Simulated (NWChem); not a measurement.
|  | SMILES | formula | geometry optimised at |
|---|---|---|---|
| A | F[As](F)F | AsF3 | PBE-D3(BJ)/def2-SVP |
| B | [SiH3][Zn][Br] | ZnSiH3Br | PBE0/def2-SVP |
| C | [Te](OC)S | CH4OSTe | PBE0/def2-SVP |
| D | [SiH3][Mg][Br] | MgSiH3Br | PBE0/def2-SVP |

Problem. Rank by lowest singlet excitation energy, lowest first, as NWChem gives it at B3LYP/def2-SVPD, TDA; def2 core potentials past Kr. Flexible species stand in one conformer each, which need not be the lowest.

Solution. C (3.21 eV), D (5.31 eV), B (5.66 eV), A (7.81 eV)
